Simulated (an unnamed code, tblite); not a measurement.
Spin states of [W(PH2)(CO)5]- (C₅H₂O₅PW⁻), each relaxed with PBE-D4/def2-SVP in the unnamed code. Electronic energies in the gas phase.

In the def2 sets W takes a core potential; there is no spin–orbit coupling. The xTB rows come from tblite. Correlated methods freeze 15 core orbitals; core or outer-core shells of W are correlated, in sets that lack core-valence functions.

Singlet geometry (Cs within 0.1 Å):

```xyz
14

W     0.373    0.116    0.032
P    -2.177   -0.362    0.782
H    -2.863    0.198   -0.365
H    -2.328   -1.701    0.246
C     2.252    0.452   -0.569
O     3.354    0.643   -0.941
C    -0.287    1.981   -0.517
O    -0.704    3.033   -0.813
C     0.771   -1.793    0.677
O     0.954   -2.884    1.060
C    -0.277   -0.637   -1.768
O    -0.701   -1.072   -2.767
C     0.730    0.816    1.928
O     0.904    1.209    3.016
```

Triplet geometry (Cs within 0.1 Å):

```csv
atom,x (Å),y (Å),z (Å)
W1,0.0740,0.2751,0.1953
P2,0.5988,-0.8746,-2.0170
H3,1.0870,-2.2354,-1.9900
H4,-0.4887,-1.1424,-2.9314
C5,-0.7028,0.7165,2.0067
O6,-1.2044,0.9000,3.0587
C7,1.6437,-0.7750,1.0132
O8,2.5347,-1.3812,1.4860
C9,-1.3996,1.3138,-0.7975
O10,-2.2494,1.9021,-1.3600
C11,-1.2312,-1.3328,0.5368
O12,-1.9995,-2.1570,0.8787
C13,1.3157,1.9264,0.0126
O14,2.0218,2.8645,-0.0920
```

Only these spin states were relaxed.

| level | triplet − singlet (kJ/mol) | lowest of these | remarks |
| --- | --- | --- | --- |
| GFN1-xTB | 204.6 | singlet | – |
| GFN2-xTB | 186.1 | singlet | – |
| HF/def2-SVPD | 230.9 | singlet | test for broken spin undecided (singlet) |
| MP2/def2-SVPD | 346.3 | singlet | test for broken spin undecided (singlet) |

```json
{"state": "singlet", "donor atoms": "6", "mean metal–ligand distance (Å)": "2.153", "range (Å)": "2.00–2.70", "Mulliken spin on the metal (PBE0)": "0"}
{"state": "triplet", "donor atoms": "6", "mean metal–ligand distance (Å)": "2.143", "range (Å)": "2.02–2.55", "Mulliken spin on the metal (PBE0)": "0.20"}
```

⟨S²⟩ at PBE0-D4/def2-TZVPD: singlet 0.00 (pure 0.00). The unpaired electrons of the triplet sit mostly on the ligands.

The xTB methods have no spin-polarisation term.

Wall time of the runs with 14 atoms in the input: MP2/def2-SVPD single point in the unnamed code (2 runs), 18 to 47 s each on 4 threads; PBE-D4/def2-SVP relaxation in the unnamed code (2 runs), 20 to 61 s each on 4 threads. They ran on Arm Neoverse V1. Each time covers all that its run computed. The hosts were shared, so the times are rough. The unnamed code was a development build.
